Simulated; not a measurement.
A geometry optimisation was started from the structure below. [BH3(SiH3)]−, start shape: square pyramidal with the centre at the apex.

```xyz
8

B      0.0000     0.9480     0.6937
H      1.0792     0.9480     0.1904
H      0.0000     2.0272     0.1904
H     -1.0792     0.9480     0.1904
Si     0.0000    -0.8820    -0.1597
H      0.0000    -1.9193     0.8960
H     -1.2082    -1.0349    -1.0006
H      1.2082    -1.0349    -1.0006
```
Charge -1, spin multiplicity 1.

**Question.** Where does a relaxation with PBE/def2-TZVPD, restricted as run take it?

**Answer.** After 13 energy evaluations the energy has fallen by 384.7 kJ/mol and the intended bonds are there, in a shape that is tetrahedral. The end point (C3v): first-order saddle, 185i cm⁻¹. The lowest imaginary mode moves all six hydrogens, twisting the BH3 and SiH3 groups against each other about the B–Si bond. The symmetry of the start probably held the run here.
Followed downhill from there, the structure relaxes by a further 6.50 kJ/mol and now the bonds are those of the previous point, in a shape that is tetrahedral (now against before: another conformation, H–B–Si–H torsions 60° against 0/120°). The end point (C3v): minimum.

Final geometry:
```xyz
8

B      0.0000     1.1218     0.1189
H      1.1692     1.4898     0.2480
H     -0.6622     1.3973     1.1212
H     -0.5069     1.6105    -0.8927
Si     0.0000    -0.8816    -0.0934
H      0.5878    -1.7080     1.0498
H     -1.3537    -1.5684    -0.2698
H      0.7659    -1.4613    -1.2820
```

Bonds are judged by distance (1.2 times the sum of covalent radii, 1.32 for bridging hydrogen, 1.5 where pieces are held stiffly; atoms across a flat four-ring of two O, N, S or halogen bridges, and doubly bridged s-block atoms, are not joined).
